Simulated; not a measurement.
Family: cubic cages (RSiO1.5)8. Gas-phase values, no solvent. Each species was relaxed from one start; no search for lower structures was made at this level. Multiplicities of some members were assumed.

Method: the program with PBE-D3(BJ)/def2-SVP. All candidates: neutral, multiplicity 1.

| Property | Result |
|---|---|
| HOMO–LUMO gap | 6.16 eV |
| LUMO | -0.93 eV |
| HOMO | -7.09 eV |

### Question
Say which member has these values.
A) (SiH3SiO1.5)8 cube
B) (CF3SiO1.5)8 cube
C) (CH3SiO1.5)8 cube
D) (NH2SiO1.5)8 cube

### Answer
A, (SiH3SiO1.5)8 cube. The others give (NH2SiO1.5)8 cube: 5.47 eV, -0.06 eV, -5.53 eV; (CH3SiO1.5)8 cube: 6.47 eV, 0.01 eV, -6.46 eV; (CF3SiO1.5)8 cube: 6.67 eV, -1.87 eV, -8.54 eV
